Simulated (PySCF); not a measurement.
## Steps of a relaxation of [ThO(OH)]+

[ThO(OH)]+ (singlet). PySCF 2.14.0, RKS PBE0, Th Stuttgart RSC 1997 with ECP60, O def2-SVP, H def2-SVP; non-relativistic Hamiltonian with scalar-relativistic core potentials where named; density fitting; no spin-orbit coupling. Origin of the start: template. Columns: position (Å) and force (eV/Å). Energies are counted from the last step; some of the 14 steps are shown. Forces carry noise of the integration grid, about 0.01 to 0.03 eV/Å.

Run from Python with OMP_NUM_THREADS=2. Where DIIS fails, smearing, a level shift and second-order steps follow.
It took 69 s on 2 threads of Arm Neoverse V1, on a shared host, from the converged density of the start.

```xyz
4
step 0  E = 0.289 eV
Th    0.0302   -0.0003   -0.1021    -1.46   -0.03    0.81
O     1.6958   -0.0003    0.6433    -0.40    0.00    0.01
O    -1.9506   -0.0003    0.7844     1.81    0.09   -1.10
H    -2.9102    0.0903    0.8434     0.05   -0.06    0.29
```

```xyz
4
step 4  E = 0.052 eV
Th   -0.0134   -0.0104   -0.2316     0.64   -0.05   -0.07
O     1.5183    0.0096    0.7717    -0.38    0.00   -0.09
O    -1.8665   -0.0048    0.6385    -0.85    0.20    0.19
H    -2.7732    0.0949    0.9904     0.59   -0.15   -0.03
```

```xyz
4
step 9  E = 0.001 eV
Th   -0.0021   -0.0298   -0.3442     0.01    0.00    0.04
O     1.3587    0.0162    0.8680     0.01    0.00   -0.01
O    -1.8505    0.0327    0.5454    -0.04    0.00   -0.05
H    -2.6409    0.0702    1.0999     0.03    0.00    0.03
```

**Question.** Where does the relaxation end?

**Answer.** It converges at step 13 in Cs:
```xyz
4
step 13  E = 0
Th   -0.0019   -0.0300   -0.3456
O     1.3516    0.0166    0.8743
O    -1.8599    0.0320    0.5258
H    -2.6246    0.0706    1.1145
```

**Question.** How did the contacts change?

**Answer.** 
```
    contact  start (Å)  end (Å)
 Th1–O2 (O)      1.825    1.823
Th1–O3 (OH)      2.170    2.053
```


No other spin state of this charge was computed.
